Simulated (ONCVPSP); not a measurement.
**How hard is this copper (Cu) ONCV potential?**

copper (Cu), optimised norm-conserving Vanderbilt (ONCV), made with ONCVPSP 4.0.1 (PBEsol, scalar-relativistic). Core [Ne], reference 3s2 3p6 3d10 4s1. Waves: 3s+4s: rc 0.95 bohr, ncon 3, nbas 8, qcut 12.4 1/bohr, 2 projectors; 3p: rc 0.75 bohr, ncon 3, nbas 8, qcut 9.8 1/bohr, 2 projectors, debl 0.9 Ha; 3d: rc 0.90 bohr, ncon 4, nbas 8, qcut 19.6 1/bohr, 1 projector. Local part: polynomial inside 0.70 bohr (lpopt 5, dvloc0 0 Ha). Core correction: polynomial model core, fcfact 1.2.

In the p channel the program set the typed energies aside and used -2.646, 0.250 Ha.

**Question.** For each optimised wave give the share of its norm inside rc, the residual kinetic energy above qcut (Ha) and the cutoffs (Ha) for errors of 10, 1, 0.1 and 0.01 mHa per electron.

**Answer.**

```tsv
wave	norm inside rc	residual KE	10 mHa	1 mHa	0.1 mHa	0.01 mHa
3s	0.826	5.3e-06	45.0	57.0	66.0	74.6
4s	0.022	8.1e-07	27.4	45.5	58.3	67.6
3p	0.561	3.8e-04	34.0	42.7	247.5	532.1
p projector 2	0.030	3.7e-05	24.8	34.7	43.2	114.4
3d	0.527	1.5e-05	107.0	131.2	152.1	395.6
```

The occupied waves need 131 Ha and 248 Ha for 1 and 0.1 mHa. 2 of 4 tests not solved or not reliable.

Run time: the ONCVPSP run behind this took 3.7 s on one thread (processor not recorded).
